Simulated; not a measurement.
Consider the cleavage of the Si–Si bond: `N=C[SiH2][SiH2]N` + `N[SiH](S)Cl` → `N[SiH2]S[SiH](N)Cl` + `N=C[SiH3]`.

Calculated with an electronic-structure code (gas phase, PBE0-D4/def2-TZVP geometries, no zero-point term in ΔE). CCSD(T)/CBS is the MP2 limit (def2-TZVPP, def2-QZVPP) plus CCSD(T) − MP2 in def2-TZVPP, frozen cores. DFT in def2-TZVPP. B3LYP here is the variant with VWN-RPA as its local correlation; programs differ in this. One conformer a species, not always the lowest.

`N=C[SiH2][SiH2]N`:

```xyz
13

N     1.481    1.028    0.788
C     0.487    1.739    0.440
Si   -1.043    0.913   -0.327
Si   -0.523   -1.323   -0.797
N     0.350   -1.902    0.563
H     2.230    1.593    1.194
H     0.488    2.831    0.582
H    -1.412    1.698   -1.540
H    -2.158    1.074    0.649
H    -1.765   -2.128   -0.968
H     0.181   -1.360   -2.118
H     1.080   -1.287    0.899
H     0.604   -2.874    0.635
```

`N[SiH](S)Cl`:

Cartesian coordinates in Å:
```
N -0.450 -1.013 -0.886
Si 0.130 0.386 -0.129
S -0.943 0.530 1.697
Cl 2.150 0.412 0.320
H -0.350 -1.140 -1.880
H -0.502 -1.890 -0.394
H -0.066 1.515 -1.061
H 0.031 1.201 2.334
```

`N[SiH2]S[SiH](N)Cl`:

Cartesian coordinates in Å:
```
N 0.566 0.049 1.926
Si 1.119 -1.074 0.768
S 1.505 -0.332 -1.236
Si -0.262 0.787 -1.496
N -1.569 -0.031 -0.757
Cl -0.233 2.637 -0.585
H 1.191 0.777 2.239
H -0.367 0.413 1.805
H 0.131 -2.172 0.667
H 2.447 -1.586 1.181
H -0.368 1.080 -2.943
H -1.723 -1.006 -0.965
H -2.437 0.459 -0.603
```

`N=C[SiH3]`:

Z-matrix (Å, degrees):
```
Si
C 1 1.889
H 1 1.488 2 108.9
H 1 1.481 2 109.8 3 -121.3
H 1 1.488 2 108.9 3 117.3
N 2 1.269 1 119.7 3 121.5
H 2 1.102 1 118.3 3 -58.6
H 6 1.023 2 111.5 1 180.0
```

Is it downhill or uphill in electronic energy at CCSD(T)/CBS, and by how much? (Best estimate.)

The calculation gave: Downhill: ΔE = -71.0 kJ/mol.

What do these levels give: PBE-D4, r2SCAN-D4, ωB97M-V, PBE, r2SCAN, PBE0, B3LYP, SCS-MP2/def2-TZVPP, CCSD/def2-TZVPP, CCSD(T)/def2-TZVPP, HF/def2-QZVPP, HF/CBS(def2)? (Estimate.)

The program gave: PBE-D4 -61.0, r2SCAN-D4 -70.5, ωB97M-V -75.2, PBE -56.0, r2SCAN -69.1, PBE0 -60.5, B3LYP -61.3, SCS-MP2/def2-TZVPP -77.4, CCSD/def2-TZVPP -68.6, CCSD(T)/def2-TZVPP -69.7, HF/def2-QZVPP -72.9, HF/CBS(def2) -72.9 kJ/mol.

Largest T1 diagnostic among the species: 0.013.

The D4 term adds −8.1 kJ/mol with B3LYP and −4.6 kJ/mol with PBE0; it sums over pairs of atoms, weighted by their polarisabilities, and B3LYP, whose exchange is more repulsive, gets the larger term. From PBE to PBE0 (25 % exact exchange), in def2-TZVPP and without D4, ΔE moves by −4.5 kJ/mol.

Wall-clock times of runs on species here (8 to 13 atoms): PBE-D4/def2-TZVPP single point (4 runs), 1.6 to 3.8 s each on 2 to 4 threads, plus one NVIDIA H100 GPU for one of the runs; r2SCAN-D4/def2-TZVPP single point (4 runs), 3.1 to 6.5 s each on 2 to 4 threads, plus one NVIDIA H100 GPU for one of the runs; B97M-V/def2-TZVPP single point (2 runs), 6 to 11 s each on 2 threads; MP2/def2-QZVPP single point (4 runs), 7 to 31 s each on 2 to 4 threads, plus one NVIDIA H100 GPU for one of the runs; PBE0-D4/def2-TZVP relaxation (4 runs), 32 to 59 s each on 2 to 4 threads, plus one NVIDIA H100 GPU for one of the runs; PBE0-D4/def2-TZVP vibrational analysis (2 runs), 52 s to 2 min each on 2 threads. They ran on various AMD EPYC and Arm Neoverse processors. The hosts and some GPUs were shared with other jobs. The program was a development build.
